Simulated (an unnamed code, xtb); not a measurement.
**Ranking isomers of CH3AlBFO**

5 gas-phase structures of CH3AlBFO, found in a search over its isomers (lower ones may exist). Each was relaxed with GFN2-xTB; where two conformers were screened, the lower at r2SCAN-D4/def2-SVP is listed:

A. a singlet given by its coordinates
B. `[CH3][Al]([F])[B]=O`, a singlet
C. `C=B[O][AlH][F]`, a singlet
D. a singlet given by its coordinates
E. `O=B[CH2][AlH][F]`, a singlet

D (Å):

```csv
atom,x (Å),y (Å),z (Å)
C,0.1494,-0.6126,-0.9118
Al,0.8854,1.0273,-1.8103
B,0.1686,0.4907,0.2590
F,1.4676,1.7825,-3.1540
O,0.6514,1.6682,-0.1956
H,-0.8242,-1.0013,-1.2088
H,0.8021,-1.4747,-0.7763
H,-0.1686,0.3760,1.3716
```

Close contacts (Å): C1–Al2 2.01, C1–B3 1.61, Al2–B3 2.25, Al2–F4 1.65, Al2–O5 1.75, B3–O5 1.35, C1–H6 1.09, C1–H7 1.09, B3–H8 1.17.

A (Å):

```xyz
8

C    -0.3453   -0.2349   -1.0790
Al    0.5474    0.5442    0.5453
B     0.9391    0.5557   -1.6522
F     1.3265    0.6674   -2.9127
O     1.6564    1.1498   -0.6552
H    -0.3474   -1.3122   -1.2581
H    -1.3134    0.1362   -1.4222
H     0.6600    0.7854    2.0382
```

Close contacts (Å): C1–Al2 2.01, C1–B3 1.61, Al2–B3 2.23, Al2–O5 1.74, B3–F4 1.32, B3–O5 1.36, C1–H6 1.09, C1–H7 1.09, Al2–H8 1.52.

**Question.** Make a reasoned guess at their ranking by r2SCAN-D4/def2-SVP single-point energy.

**Answer.** Calculated order at r2SCAN-D4/def2-SVP: D (0.0), A (4.8), E (8.7), B (12.7), C (22.9) kcal/mol.

Energies above the lowest of each column, in kcal/mol; the last columns are at B3LYP/6-31G* geometries and were run for some of them only (a dash: not run or not comparable):

| structure | GFN2-xTB | HF/STO-3G | r2SCAN-D4/def2-SVP | B3LYP/6-31G* | CCSD(T)/def2-SVP + ΔMP2/def2-TZVPP |
| --- | --- | --- | --- | --- | --- |
| D | 5.4 | 14.5 | 0.0 | 0.0 | 0.0 |
| A | 32.0 | 0.0 | 4.8 | 7.3 | 9.4 |
| E | 5.9 | 19.1 | 8.7 | 7.8 | 10.4 |
| B | 21.1 | 15.6 | 12.7 | 10.6 | – |
| C | 0.0 | 49.8 | 22.9 | – | – |

CCSD(T)/def2-SVP + ΔMP2/def2-TZVPP puts D lowest of those it was run on; GFN2-xTB picks C, HF/STO-3G picks A. Flexible structures stand in one conformer each, not always the lowest. Frequencies (B3LYP/6-31G*) were run for A, D, E alone. The ΔMP2 step shifts differences by up to 5.5 kcal/mol, which makes them less sure. ΔMP2 is the change of the MP2 energy from the smaller to the larger basis.

Over these structures GFN2-xTB departs from r2SCAN-D4/def2-SVP by 12.7 kcal/mol on average once a common shift is removed. The r2SCAN-D4/def2-SVP energy: about 2.3 s on a shared host (unnamed code, xtb 6.7.1 (Pople sets with spherical d functions)).

Hardware for the timed runs behind this: one thread of Intel Xeon Platinum 8259CL (Skylake/Cascade Lake). The machines were shared, and the unnamed code was a development build.
